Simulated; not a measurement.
K V, configuration [Ne] 3p3 4s2 (not the ground configuration). Calculated with a radial shooting solver on a logarithmic mesh with Libxc functionals: non-relativistic Kohn-Sham, LDA (Slater exchange, Perdew-Wang correlation), spin-polarised, spherical densities, point nucleus; open shells are filled with parallel spins first.

Normalised radial functions P(r) = r R(r), r in bohr:

```
   r/bohr * 4s up, o 4s down (the largest magnitude, 0.749, reaches the edge; | marks zero, & curves that meet)
 0.007306                             | &
  0.01073                             |  &
  0.01575                             |   &
  0.02293                             |    &
  0.03367                             |     &
  0.04943                             |    o*
  0.07258                             |   &
   0.1057                             &
   0.1552                        &    |
   0.2278                   &         |
   0.3318                     &       |
   0.4872                             | &
   0.7153                             |             &
     1.05                             |           &
    1.529                   * o       |
    2.245  *o                         |
    3.297         o*                  |
    4.801                        &    |
    7.049                             &
```

4s up: eigenvalue -39.220 eV, 3 radial nodes at r = 0.107, 0.459, 1.32 bohr, <r> = 2.49 bohr, 90 % of the charge inside 3.54 bohr. 4s down: eigenvalue -38.062 eV, 3 radial nodes at r = 0.107, 0.459, 1.35 bohr, <r> = 2.55 bohr, 90 % of the charge inside 3.62 bohr.

The calculation behind this took 0.15 s of wall time on one thread (processor not recorded).
